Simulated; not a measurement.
Gas-phase electronic energies from the program, PBE0-D4/def2-TZVP geometries. CCSD(T)/CBS adds triple-zeta CCSD(T) − MP2 to the extrapolated MP2 energy (def2 sets, frozen cores). Open shells (•) are unrestricted, without spin–orbit coupling. For Br outer-core shells are correlated without core-valence functions, which leaves a few kJ/mol of doubt a bond. Scalar relativity is left out up to krypton. Each species was taken in one conformer, which may not be the lowest.

Reaction (homolysis of the B–O bond): `COBBr` → `[BH]Br`• + `C[O]`•

```tsv
species	CCSD(T)/CBS(def2) energy (Eh)
`COBBr`	-2713.81497
`[BH]Br`•	-2598.64911
`C[O]`•	-114.93517
```

Question: Work out ΔE.

Answer: ΔE = (-2598.64911) + (-114.93517) − (-2713.81497) = 0.23069 Eh = +144.8 kcal/mol.

Largest T1 diagnostic among the species: 0.019.

The D4 term adds +2.2 kcal/mol with B3LYP and +1.2 kcal/mol with PBE0; it sums over pairs of atoms, weighted by their polarisabilities, and B3LYP, whose exchange is more repulsive, gets the larger term. Leaving LDA and LC-ωPBE aside and taking each functional with its dispersion term where it has one, the values, not all of them listed here, spread over 9.8 kcal/mol, from revPBE-D4 to ωB97M-V. LDA lies +19.8 kcal/mol from PBE without D4, its usual overbinding. At CCSD(T), def2-SVP lies −3.0 kcal/mol from the extrapolated value and def2-TZVPP −3.0 kcal/mol: correlation converges slowly with the basis, and small sets miss more of it in the bonded molecule than in its fragments.

B3LYP here is the variant with VWN-RPA as its local correlation; programs differ in this.

Wall times of runs on species here (3 to 8 atoms): revPBE-D4/def2-TZVPP single point (3 runs), 0.7 to 2.9 s each; CCSD(T)/def2-SVP single point (3 runs), 0.85 to 2.5 s each; PBE0-D4/def2-TZVPP single point (3 runs), 1 to 3.7 s each; wB97M-V/def2-TZVPP single point (3 runs), 3.4 to 11 s each; CCSD(T)/def2-TZVPP single point (3 runs), 3.7 to 37 s each; PBE0-D4/def2-TZVP vibrational analysis (3 runs), 9 to 51 s each. They ran on 2 threads (processor not recorded). The program was a development build.
